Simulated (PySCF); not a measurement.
PySCF was given this input:
```python
from pyscf import gto, scf, dft

mol = gto.Mole()
mol.atom = '''
    C     1.165257   -0.542975    0.909223
    S     0.149343   -0.102894   -0.414836
    C    -1.504886   -0.460577    0.379339
    O     0.221054    1.343432   -0.604771
    H     1.276059   -1.598167    1.080774
    H     2.011090    0.086264    1.116413
    H    -1.616795    0.186117    1.241214
    H    -1.519501   -1.504929    0.663866
    H    -2.270990   -0.249121   -0.358088
'''
mol.basis = 'def2-sv(p)'
mol.charge = 0
mol.spin = 1
mol.verbose = 4
mol.build()

mf = dft.UKS(mol)
mf.xc = 'r2scan'
mf.kernel()
```

Q: What does this run give for the dipole moment, total energy, <S^2>, HOMO energy, Mulliken (on the basis functions themselves) charges in atom order?

A: 
```yaml
dipole_moment: 3.36 D
total_energy: -552.1421 Eh
"<S^2>": 0.758
HOMO energy: -5.15 eV
Mulliken (on the basis functions themselves) charges in atom order: C1 -0.36, S2 0.47, C3 -0.41, O4 -0.55, H5 0.16, H6 0.19, H7 0.17, H8 0.15, H9 0.17
```

These values belong to the state on which the SCF converged, which isn't shown to be the lowest.

Q: Roughly what does it cost on one core?

A: very roughly 17 core-seconds.
